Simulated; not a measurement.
`C=[CH][Al]([OH])[OH]` → Al• + 2 C• + 5 H• + 2 O•  (atomization)

Isolated molecules relaxed with PBE0-D4/def2-TZVP; ΔE leaves out vibrations. CBS: MP2 limit from def2 TZ/QZ plus the TZ coupled-cluster correction, frozen cores. This one scheme is used for every species, atoms too. Open shells (•) are unrestricted, without spin–orbit coupling. Spin–orbit coupling would lower the free atoms: a little for Al, C, O. Each species was taken in one conformer, which may not be the lowest.

`C=[CH][Al]([OH])[OH]`:

```xyz
10

C     0.547    1.075    1.469
C     0.877    0.646    0.250
Al   -0.244   -0.544   -0.779
O    -1.750   -1.108   -0.240
O     0.299   -1.057   -2.296
H    -0.379    0.780    1.958
H     1.180    1.744    2.049
H     1.827    0.997   -0.152
H    -2.153   -0.886    0.596
H    -0.206   -1.647   -2.854
```

```tsv
species	CCSD(T)/CBS(def2) energy (Eh)
`C=[CH][Al]([OH])[OH]`	-471.58300
Al•	-241.93820
C•	-37.79194
H•	-0.50000
O•	-75.00631
```

Work out ΔE.

ΔE = 5 × (-0.50000) + 2 × (-37.79194) + 2 × (-75.00631) + (-241.93820) − (-471.58300) = 1.54830 Eh = +42.13 eV.

Largest T1 diagnostic among the species: 0.018.

The D4 term adds +0.29 eV with B3LYP and +0.15 eV with PBE0; it sums over pairs of atoms, weighted by their polarisabilities, and B3LYP, whose exchange is more repulsive, gets the larger term. In def2-TZVPP, CCSD(T) changes the Hartree–Fock value by +10.58 eV (the triples alone add +0.67 eV) and MP2 changes it by +11.66 eV; breaking electron pairs costs correlation energy, which Hartree–Fock lacks. From PBE to PBE0 (25 % exact exchange), in def2-TZVPP and without D4, ΔE moves by −0.93 eV: exact exchange takes away binding that semilocal exchange gives to molecules.

B3LYP here is the variant with VWN-RPA as its local correlation; programs differ in this.

For atomizations the MP2-based limit and the directly extrapolated one differ by several kJ/mol either way, and by 10 to 25 for some Ge, Se and Sn compounds, so smaller differences from it don't rank the levels.

Wall-clock times of runs on species here (10 atoms): PBE0-D4/def2-TZVPP single point, 2.5 s; PBE0-D4/def2-TZVP relaxation, 22 s; CCSD(T)/def2-TZVPP single point, 1.9 min. They ran on 4 threads of Arm Neoverse V1. The hosts were shared, and the program was a development build.
